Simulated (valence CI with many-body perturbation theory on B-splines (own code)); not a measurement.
# E1 transitions of Bk⁸²⁺

Computed by relativistic CI+MBPT: five valence electrons over a frozen Dirac-Fock core [Ne], radial functions for each j: 11 s, 11 p, 10 d, 8 f, 5 g, 2 h, with the one-electron correlation potential Σ1, the two-electron term Σ2, the three-electron term Σ3, Breit, model QED; selected CI, second order for the rest, scaled by the run's own slope (own B-spline code, finite nucleus).

No measured spectrum was set against this ion. As an estimate, large intervals hold to a few tenths of a per cent, small ones and those within an open d or f shell to about a per cent. Among the levels kept, up to 3400 cm⁻¹ of a level comes from second order outside the variational space, and about a tenth of that is noise between levels of different J, which matters for small intervals.

Lines 101 to 150 of 596 in falling wavelength, among levels below 280.98 Ry, chosen from the strongest by gf and those to the six lowest levels. Wavelengths and rates use the calculated energies. Electric multipoles are in the length gauge, E1 and E2 with the static RPA response of the core. Weak lines are less certain than strong ones. Lines between different terms over intervals too small for the method are left out, as are lines whose strength nearly cancels. The highest levels of a list are the least certain.

Levels are named by their leading jj configuration (3d3/2^4 stands for four electrons in 3d with j = 3/2), which in mixed levels can hold well under half, so a name can repeat and another be missing. Letters in brackets count levels of one name in rising energy.

```csv
λ vac (Å),Upper,Lower,A (s⁻¹),S (a.u.)
20.28,(3s 3p1/2 3p3/2^2 3d5/2) J=1/2 [a],(3s 3p1/2 3p3/2^3) J=3/2 [a],4.66e+11,3.84e-03
20.28,(3s^2 3p1/2 3d5/2^2) J=5/2,(3s^2 3p1/2 3p3/2 3d5/2) J=3/2 [b],6.57e+11,1.62e-02
20.26,(3s^2 3p3/2 3d3/2 3d5/2) J=9/2 [a],(3s^2 3p3/2^2 3d3/2) J=7/2,1.80e+11,7.38e-03
20.25,(3s^2 3p3/2 3d3/2 3d5/2) J=3/2 [a],(3s^2 3p3/2^2 3d3/2) J=1/2,3.45e+11,5.64e-03
20.21,(3s 3p1/2^2 3p3/2 3d5/2) J=3/2 [a],(3s^2 3p1/2 3p3/2 3d3/2) J=3/2 [a],3.41e+11,5.55e-03
20.20,(3s^2 3p1/2 3p3/2 3d5/2) J=5/2 [a],(3s^2 3p1/2 3p3/2^2) J=5/2,5.25e+11,1.28e-02
20.11,(3s^2 3p1/2 3d3/2 3d5/2) J=7/2 [a],(3s^2 3p1/2 3p3/2 3d3/2) J=7/2,2.63e+11,8.46e-03
20.08,(3s 3p1/2^2 3d5/2^2) J=7/2,(3s^2 3p1/2 3d3/2 3d5/2) J=5/2 [a],8.24e+11,2.64e-02
20.08,(3s^2 3p3/2 3d3/2 3d5/2) J=3/2 [a],(3s^2 3p3/2^2 3d3/2) J=3/2 [a],3.13e+11,5.00e-03
20.04,(3s 3p1/2^2 3d5/2^2) J=3/2,(3s 3p1/2^2 3p3/2 3d5/2) J=3/2 [b],3.78e+11,6.00e-03
20.04,(3s 3p1/2^2 3d3/2 3d5/2) J=3/2 [b],(3s 3p1/2^2 3p3/2 3d3/2) J=1/2 [b],3.25e+11,5.16e-03
20.02,(3s 3p1/2^2 3d3/2 3d5/2) J=7/2 [a],(3s 3p1/2^2 3p3/2 3d3/2) J=7/2,1.19e+11,3.77e-03
20.01,(3s^2 3p1/2 3d3/2 3d5/2) J=5/2 [c],(3s^2 3p1/2 3p3/2 3d3/2) J=3/2 [c],1.14e+12,2.70e-02
19.97,(3s^2 3p3/2 3d3/2 3d5/2) J=1/2 [a],(3s^2 3p3/2^2 3d3/2) J=1/2,5.20e+11,4.08e-03
19.95,(3s 3p1/2 3p3/2^2 3d5/2) J=3/2 [b],(3s 3p1/2 3p3/2^3) J=5/2,6.28e+11,9.84e-03
19.92,(3s 3p1/2^2 3d5/2^2) J=9/2,(3s 3p1/2^2 3p3/2 3d5/2) J=7/2 [a],1.18e+12,4.61e-02
19.90,(3s 3p1/2^2 3d5/2^2) J=3/2,(3s 3p1/2^2 3p3/2 3d5/2) J=1/2,5.51e+11,8.58e-03
19.87,(3s^2 3p1/2 3p3/2 3d5/2) J=3/2 [a],(3s^2 3p1/2 3p3/2^2) J=3/2,7.74e+11,1.20e-02
19.86,(3s^2 3p1/2 3d5/2^2) J=5/2,(3s^2 3p1/2 3p3/2 3d5/2) J=7/2 [b],3.54e+11,8.22e-03
19.85,(3s 3p1/2 3p3/2^2 3d5/2) J=3/2 [c],(3s 3p1/2 3p3/2^3) J=1/2,3.40e+11,5.25e-03
19.84,(3s^2 3p3/2 3d3/2 3d5/2) J=5/2 [b],(3s^2 3p3/2^2 3d3/2) J=5/2,4.75e+11,1.10e-02
19.80,(3s 3p1/2^2 3d3/2 3d5/2) J=5/2 [b],(3s 3p1/2^2 3p3/2 3d3/2) J=3/2 [b],5.56e+11,1.28e-02
19.80,(3s^2 3p3/2 3d3/2 3d5/2) J=1/2 [a],(3s^2 3p3/2^2 3d3/2) J=3/2 [a],4.55e+11,3.49e-03
19.77,(3s 3p1/2^2 3d3/2 3d5/2) J=1/2,(3s 3p1/2^2 3p3/2 3d3/2) J=1/2 [b],8.10e+11,6.18e-03
19.73,(3s^2 3p1/2 3d3/2 3d5/2) J=5/2 [a],(3s^2 3p1/2 3p3/2 3d3/2) J=5/2 [a],1.96e+11,4.45e-03
19.72,(3s 3p1/2^2 3d3/2 3d5/2) J=7/2 [b],(3s^2 3p1/2 3d3/2^2) J=5/2,5.29e+11,1.60e-02
19.72,(3s^2 3p3/2 3d3/2 3d5/2) J=7/2 [b],(3s^2 3p3/2^2 3d3/2) J=7/2,8.81e+11,2.67e-02
19.72,(3s^2 3p1/2 3p3/2 3d5/2) J=5/2 [a],(3s^2 3p1/2 3p3/2^2) J=3/2,2.89e+11,6.57e-03
19.71,(3s^2 3p3/2 3d3/2 3d5/2) J=3/2 [a],(3s^2 3p3/2^2 3d3/2) J=5/2,2.35e+11,3.56e-03
19.71,(3s 3p1/2^2 3p3/2 3d5/2) J=5/2,(3s 3p1/2^2 3p3/2^2) J=5/2,8.26e+11,1.87e-02
19.71,(3s 3p1/2 3p3/2^2 3d5/2) J=5/2 [a],(3s 3p1/2 3p3/2^3) J=3/2 [a],2.93e+11,6.63e-03
19.70,(3s 3p1/2 3p3/2^2 3d5/2) J=1/2 [c],(3s 3p1/2 3p3/2^3) J=3/2 [b],7.30e+11,5.50e-03
19.69,(3s^2 3p1/2^2 3d5/2) J=5/2,(3s^2 3p1/2^2 3p3/2) J=3/2,1.19e+12,2.69e-02
19.68,(3s^2 3p3/2 3d3/2 3d5/2) J=3/2 [b],(3s^2 3p3/2^2 3d3/2) J=3/2 [b],9.95e+11,1.50e-02
19.63,(3s^2 3p1/2 3p3/2 3d5/2) J=3/2 [b],(3s^2 3p1/2 3p3/2^2) J=1/2,1.18e+12,1.77e-02
19.63,(3s^2 3p1/2 3d3/2 3d5/2) J=5/2 [b],(3s^2 3p1/2 3p3/2 3d3/2) J=3/2 [b],9.35e+11,2.09e-02
19.62,(3s^2 3p3/2 3d3/2 3d5/2) J=5/2 [b],(3s^2 3p3/2^2 3d3/2) J=7/2,1.57e+11,3.52e-03
19.61,(3s^2 3p1/2 3d3/2 3d5/2) J=3/2 [b],(3s^2 3p1/2 3p3/2 3d3/2) J=3/2 [c],2.94e+11,4.37e-03
19.60,(3s^2 3p1/2 3d3/2 3d5/2) J=7/2 [a],(3s^2 3p1/2 3p3/2 3d3/2) J=5/2 [a],9.90e+11,2.95e-02
19.58,(3s 3p1/2^2 3d5/2^2) J=7/2,(3s 3p1/2^2 3p3/2 3d5/2) J=7/2 [b],5.43e+11,1.61e-02
19.58,(3s^2 3p1/2 3d5/2^2) J=7/2,(3s^2 3p1/2 3p3/2 3d5/2) J=5/2 [a],1.27e+11,3.75e-03
19.56,(3s 3p1/2 3p3/2^2 3d5/2) J=1/2 [c],(3s 3p1/2 3p3/2^3) J=1/2,8.76e+11,6.47e-03
19.54,(3s^2 3p1/2 3d3/2 3d5/2) J=9/2,(3s^2 3p1/2 3p3/2 3d3/2) J=7/2,1.25e+12,4.59e-02
19.53,(3s 3p1/2^2 3p3/2 3d5/2) J=1/2,(3s 3p1/2^2 3p3/2^2) J=1/2,1.16e+12,8.52e-03
19.51,(3s^2 3p1/2 3p3/2 3d5/2) J=1/2,(3s^2 3p1/2 3p3/2^2) J=1/2,1.54e+12,1.13e-02
19.51,(3s 3p1/2^2 3d3/2 3d5/2) J=7/2 [a],(3s 3p1/2^2 3p3/2 3d3/2) J=5/2 [a],9.46e+11,2.77e-02
19.50,(3s^2 3p1/2 3p3/2 3d5/2) J=5/2 [b],(3s^2 3p1/2 3p3/2^2) J=5/2,4.49e+11,9.86e-03
19.47,(3s^2 3p3/2 3d3/2 3d5/2) J=3/2 [c],(3s^2 3p3/2^2 3d3/2) J=3/2 [b],4.26e+11,6.20e-03
19.46,(3s 3p1/2^2 3d5/2^2) J=5/2,(3s 3p1/2^2 3p3/2 3d5/2) J=3/2 [a],2.60e+11,5.67e-03
19.46,(3s^2 3p1/2 3d3/2 3d5/2) J=3/2 [a],(3s^2 3p1/2 3p3/2 3d3/2) J=3/2 [b],6.98e+11,1.01e-02
```

Run time: the calculation behind this took 3.5 min on one thread of Intel Xeon Platinum 8259CL (Skylake/Cascade Lake). The host was shared with other jobs, which can slow a run.
